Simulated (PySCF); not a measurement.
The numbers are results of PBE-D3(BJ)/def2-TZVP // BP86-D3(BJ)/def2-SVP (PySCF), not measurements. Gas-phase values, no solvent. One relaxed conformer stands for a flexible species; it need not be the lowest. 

Reference species: [Zn(OCH3)(Cl)] (neutral, multiplicity 1).

```
Item              Value
-------------  --------
LUMO           -2.35 eV
HOMO–LUMO gap   3.92 eV
```

Changed species: [Zn(OCH3)2] (Y = OCH3; the reference has Y = Cl).

Q: Predict the effect on the LUMO and HOMO–LUMO gap.

A: the LUMO goes up by 0.29 eV, to -2.06 eV; the HOMO–LUMO gap decreases by 0.20 eV, to 3.72 eV.
